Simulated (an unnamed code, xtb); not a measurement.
One start relaxed at several levels (xtb for GFN2-xTB, else the unnamed code in def2-TZVP; the unnamed code runs restricted): C2H8F2Si2, drawn as FC[SiH]([SiH3])CF.

```xyz
14

Si     0.3774     1.6568    -1.0223
Si    -0.1373    -0.4174    -0.3741
C     -1.5985    -0.3638     0.7869
C      1.3279    -1.1784     0.4977
F     -2.6896     0.1729     0.1313
F      1.6486    -0.4238     1.6098
H      0.7169     2.4629     0.1594
H      1.5292     1.6104    -1.9351
H     -0.7771     2.2528    -1.7106
H     -0.4781    -1.2276    -1.5525
H     -1.3492     0.2645     1.6665
H     -1.8394    -1.3929     1.1239
H      1.0738    -2.2112     0.8127
H      2.1951    -1.2053    -0.1935
```
Charge 0, spin multiplicity 1.

Bonds are judged by distance (1.2 times the sum of covalent radii, 1.32 for bridging hydrogen, 1.5 where pieces are held stiffly; atoms across a flat four-ring of two O, N, S or halogen bridges, and doubly bridged s-block atoms, are not joined).

```tsv
level	first stationary point	lowering from it (kcal/mol)	final structure	point group	C–F bonds (Å)	C–Si bonds (Å)	Si–Si bonds (Å)	lowest mode (cm⁻¹)	rough cost (core-s, shared machine)
GFN2-xTB	very flat minimum (lowest mode 18 cm⁻¹; its symmetry is not resolved)	0.0	same bonds	C1	1.384	1.927 to 1.928	2.323	18	-
PBE	minimum	0.0	same bonds	C1	1.412 to 1.413	1.914 to 1.915	2.352	47	600
PBE0	minimum	0.0	same bonds	C1	1.392 to 1.393	1.902 to 1.903	2.344	49	1000
```

GFN2-xTB: Another start of this set ends 99.9 kcal/mol lower at this level (F[SiH2]CC[SiH2]F; C1).
PBE: Another start of this set ends 108.2 kcal/mol lower at this level (C[Si](C)(F)[SiH2]F; Cs).
PBE0: Another start of this set ends 111.6 kcal/mol lower at this level (C[Si](C)(F)[SiH2]F; Cs).
